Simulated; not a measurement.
Results of a calculation; reference values are marked as such.
Polarisability of the bohrium ion Bh3+, [Rn] 5f14 6d4, at imaginary frequency. Code: a radial shooting solver on a logarithmic mesh with Libxc functionals. Model: non-relativistic Kohn-Sham, LDA (Slater exchange, VWN5 correlation), spin-polarised, spherical densities, point nucleus; open shells are filled with parallel spins first (spin-orbit coupling, left out, can overturn this in heavy ions); relativity is left out, which matters for an element this heavy. Response by self-consistent Sternheimer equations with the Hartree and adiabatic LDA kernel.

w (hartree),alpha1(iw) (bohr^3)
0.00266,8.900
0.0143,8.897
0.0360,8.882
0.0697,8.832
0.118,8.709
0.186,8.451
0.280,7.981
0.413,7.231
0.605,6.187
0.892,4.909
1.35,3.524
2.12,2.221
3.59,1.186
6.94,0.4914
17.5,0.1181

Static values: alpha1 = 8.900 bohr^3 (1.319 angstrom^3; uncoupled 13.89). C6 = 63.60, triple-dipole C9 = 384.5 atomic units. One-pole (London) frequency 4 C6 / (3 alpha1^2) = 1.071 hartree, against 1.233 for minus the highest occupied eigenvalue. The dipole shielding factor is 0.972, as the force sum rule N/Z = 0.972 demands.

Time and hardware: the calculation behind this needed 2.5 s of wall time on one thread (processor not recorded).
